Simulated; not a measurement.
A set of 12 reactions (redistribution), with CCSD(T)/CBS values in kJ/mol:

| reaction | ΔE |
| --- | --- |
| `C[N](C)[Mg][F]` + `C[CH](C)[GaH2]` → `C[CH](C)[Mg][F]` + `C[N](C)[GaH2]` | -3.5 |
| `C[CH](C)[InH][CH](C)C` + `CBCC` → `C[CH2][InH][CH](C)C` + `CBC(C)C` | 0.7 |
| `OC[SiH2]Cl` + `O[SiH2]C[TeH]` → `OC[SiH2][SiH2]O` + `ClC[TeH]` | 205.1 |
| `C[O][W](=[NH])(=[NH])[O]C` + `C[O][Al]([Cl])[O]C` → `C[O][W](=[NH])(=[NH])[Cl]` + `C[O][Al]([O]C)[O]C` | -0.6 |
| `F[SiH2][AlH][GeH3]` + `N[SiH](O)O` → `[AlH2][GeH3]` + `O[SiH](O)N[SiH2]F` | -85.4 |
| `B[CH](O)[GeH3]` + `C[SiH2][Se]C=O` → `O=C[Se][GeH3]` + `BC(O)[SiH2]C` | -7.9 |
| `CO[SiH2]BO` + `C[Si](O)(O)F` → `CO[SiH2][Si](O)(O)F` + `CBO` | 1.8 |
| `C[N](C)[Mg][F]` + `[SiH3][O][Ga]([Cl])[Cl]` → `[F][Mg][O][SiH3]` + `C[N](C)[Ga]([Cl])[Cl]` | -98.1 |
| `O[SiH](O)N[SiH](F)F` + `F[SiH2][AlH2]` → `F[SiH](F)[AlH2]` + `O[SiH](O)N[SiH2]F` | 12.7 |
| `COBO` + `SC[TeH]` → `COBS` + `OC[TeH]` | 99.6 |
| `[NH2][GeH2][CH2]F` + `[CH3][Zn][CH2]Cl` → `[NH2][GeH2][CH2]Cl` + `[CH3][Zn][CH2]F` | 5.3 |
| `[NH2][GeH2][CH2]F` + `N[SiH](O)[SnH3]` → `[NH2][GeH2][SiH](N)O` + `F[CH2][SnH3]` | 19.8 |

Calculated with an electronic-structure code (gas phase, PBE0-D4/def2-TZVP geometries, no zero-point term in ΔE). CCSD(T)/CBS is the MP2 limit (def2-TZVPP, def2-QZVPP) plus CCSD(T) − MP2 in def2-TZVPP, frozen cores. This one scheme is used for every species. Functionals use def2-TZVPP. B3LYP here is the variant with VWN-RPA as its local correlation; programs differ in this. Elements past krypton have def2 core potentials. For Ga, Ge, In, Mg, Se, Sn, Te, W outer-core shells are correlated without core-valence functions, which leaves a few kJ/mol of doubt a bond. Scalar relativity is left out up to krypton. Each species was taken in one conformer, which may not be the lowest.

(1) Give the mean, mean absolute and largest difference (level minus CCSD(T)/CBS, kJ/mol) for: r2SCAN-D4, PBE0-D4, ωB97M-V, B2PLYP, PBE, r2SCAN, B3LYP, HF/def2-TZVPP, MP2/def2-TZVPP, CCSD/def2-TZVPP, CCSD(T)/def2-TZVPP, SCS-MP2/def2-QZVPP, HF/CBS(def2), MP2/CBS(def2). (Best estimate.)

The largest T1 diagnostic in the set is 0.019, for `C[O][W](=[NH])(=[NH])[Cl]` (customary mark 0.02).

CCSD(T)/CBS is a level of theory with its own doubt, and the functionals carry their triple-zeta basis error, so these figures describe this set and don't rank the functionals.

## Answers

(1) The program gave:
| level | mean | mean absolute | largest |
| --- | --- | --- | --- |
| r2SCAN-D4 | 0.5 | 3.1 | -10.5 |
| PBE0-D4 | 0.0 | 4.7 | 12.9 |
| ωB97M-V | -0.1 | 2.9 | 8.5 |
| B2PLYP | -1.0 | 2.8 | 9.2 |
| PBE | -0.4 | 8.9 | 24.2 |
| r2SCAN | 0.6 | 3.3 | -10.6 |
| B3LYP | -1.2 | 4.7 | -13.8 |
| HF/def2-TZVPP | -0.2 | 7.2 | -23.3 |
| MP2/def2-TZVPP | -0.3 | 3.7 | 10.4 |
| CCSD/def2-TZVPP | -0.2 | 2.0 | 7.9 |
| CCSD(T)/def2-TZVPP | -0.3 | 2.1 | 7.9 |
| SCS-MP2/def2-QZVPP | -0.8 | 3.2 | -9.1 |
| HF/CBS(def2) | -0.3 | 7.2 | -23.4 |
| MP2/CBS(def2) | 0.1 | 4.3 | 12.7 |

Wall times of runs on species here (6 to 22 atoms): PBE0-D4/def2-TZVPP single point (45 runs), 1.2 to 16 s each on 2 to 4 threads, plus one NVIDIA H100 GPU for 10 of the runs; B97M-V/def2-TZVPP single point (30 runs), 2.7 to 27 s each on 2 to 4 threads, plus one NVIDIA H100 GPU for 5 of the runs; wB97M-V/def2-TZVPP single point (45 runs), 4.2 to 35 s each on 2 to 4 threads, plus one NVIDIA H100 GPU for 10 of the runs; CCSD(T)/def2-QZVPP single point (2 runs), 16 to 20 s each on one NVIDIA H100 GPU, with 2 threads; PBE0-D4/def2-TZVP relaxation (45 runs), 3.8 s to 4.6 min each on 2 to 4 threads, plus one NVIDIA H100 GPU for 12 of the runs; PBE0-D4/def2-TZVP vibrational analysis (27 runs), 31 s to 4.8 min each on 2 to 4 threads, plus one NVIDIA H100 GPU for 4 of the runs. They ran on various AMD EPYC, Arm Neoverse and Intel Xeon processors (where recorded). Some hosts and some GPUs were shared with other jobs. The program was a development build.
